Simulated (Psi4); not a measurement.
Cl4Se, singlet, geometry from GFN2-xTB.

Here is a job for Psi4.
```
memory 2 GB

molecule {
0 1
  Se   -0.00300693    0.00470149    0.44248318
  Cl    1.06172155   -1.32656609   -0.82096840
  Cl    1.81230429    1.45883554    0.39654014
  Cl   -1.05027581    1.30867012   -0.86332068
  Cl   -1.81773616   -1.45034255    0.40278258
}

set basis cc-pv(t+d)z

energy('scf')
print_variables()
```

Task: What does this run give for the nuclear repulsion energy, number of basis functions?

Result: 
```json
{
 "nuclear_repulsion_energy": "824.7794 Eh",
 "number_of_basis_functions": "199"
}
```
